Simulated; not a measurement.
Species: H$_{3}$Ge, SMILES `[GeH3]` (charge 0, multiplicity 2).

Question: Give a relaxed geometry from B3LYP-D3(BJ)/def2-TZVP run with an electronic-structure code.

Answer: The relaxation ends at a trigonal pyramidal radical with three equal Ge–H bonds.
Z-matrix (Å, degrees):
```
Ge
H 1 1.5432
H 1 1.5432 2 110.70
H 1 1.5432 2 110.70 3 -123.13
```
